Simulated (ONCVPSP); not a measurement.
astatine ONCV: all-electron and pseudo phase curves

At, optimised norm-conserving Vanderbilt (ONCV), made with ONCVPSP 4.0.1 (BLYP, scalar-relativistic). Core [Kr] 4d10 4f14, reference 5s2 5p6 5d10 6s2 6p5. Waves: 5s+6s: rc 1.20 bohr, ncon 3, nbas 8, qcut 10.6 1/bohr, 2 projectors; 5p+6p: rc 1.55 bohr, ncon 4, nbas 7, qcut 7.7 1/bohr, 3 projectors, debl 2.8 Ha; 5d: rc 1.85 bohr, ncon 4, nbas 8, qcut 7.2 1/bohr, 1 projector. Local part: polynomial inside 0.90 bohr (lpopt 4, dvloc0 0 Ha). Core correction: Teter function, fcfact 1.75, rcfact 1.35.

The phase is arctan(r·R′/R) of the radial function R(r), unwrapped; energies in Ha, scanned from -8 to 5 Ha. A pole is an energy at which the radial function vanishes at the test radius. The pseudo phase is shifted by a multiple of π to meet the all-electron one at the reference energy, and phase errors are pseudo minus all-electron; the curves can meet again beyond the range given. Levels narrower than the energy grid can be missing from the lists of poles.

Problem. For each channel, where are the poles, and over which energies does the pseudopotential scatter like the atom?

Solution.

```csv
channel,radius (bohr),reference energy (Ha),"poles, all-electron","poles, pseudo",unbroken range about the reference energy with phases within 0.05 rad,phase error 1 Ha above the reference energy (rad)
s,1.22,-0.71,-5.74,-5.74,the whole range,-0.000
p,1.57,-0.24,-3.96,-3.96,the whole range,+0.000
d,1.88,-1.45,-1.14,-1.14,below 0.8,+0.004
```

Phases in the d channel:

```json
{"E (Ha)": "-7.96", "all-electron": "1.410", "pseudo": "1.410"}
{"E (Ha)": "-7.24", "all-electron": "1.400", "pseudo": "1.400"}
{"E (Ha)": "-6.52", "all-electron": "1.388", "pseudo": "1.388"}
{"E (Ha)": "-5.80", "all-electron": "1.373", "pseudo": "1.373"}
{"E (Ha)": "-5.08", "all-electron": "1.353", "pseudo": "1.353"}
{"E (Ha)": "-4.36", "all-electron": "1.325", "pseudo": "1.325"}
{"E (Ha)": "-3.64", "all-electron": "1.282", "pseudo": "1.282"}
{"E (Ha)": "-2.92", "all-electron": "1.200", "pseudo": "1.201"}
{"E (Ha)": "-2.20", "all-electron": "0.917", "pseudo": "0.919"}
{"E (Ha)": "-1.48", "all-electron": "-1.268", "pseudo": "-1.268"}
{"E (Ha)": "-0.76", "all-electron": "-1.712", "pseudo": "-1.710"}
{"E (Ha)": "-0.04", "all-electron": "-1.893", "pseudo": "-1.885"}
{"E (Ha)": "0.68", "all-electron": "-2.173", "pseudo": "-2.140"}
{"E (Ha)": "1.40", "all-electron": "-3.006", "pseudo": "-2.852"}
{"E (Ha)": "2.12", "all-electron": "-4.066", "pseudo": "-3.957"}
{"E (Ha)": "2.84", "all-electron": "-4.410", "pseudo": "-4.362"}
{"E (Ha)": "3.56", "all-electron": "-4.548", "pseudo": "-4.517"}
{"E (Ha)": "4.28", "all-electron": "-4.625", "pseudo": "-4.600"}
{"E (Ha)": "5.00", "all-electron": "-4.677", "pseudo": "-4.654"}
```

Timing: the ONCVPSP run behind this took 6.7 s (wall time) on one thread (processor not recorded).
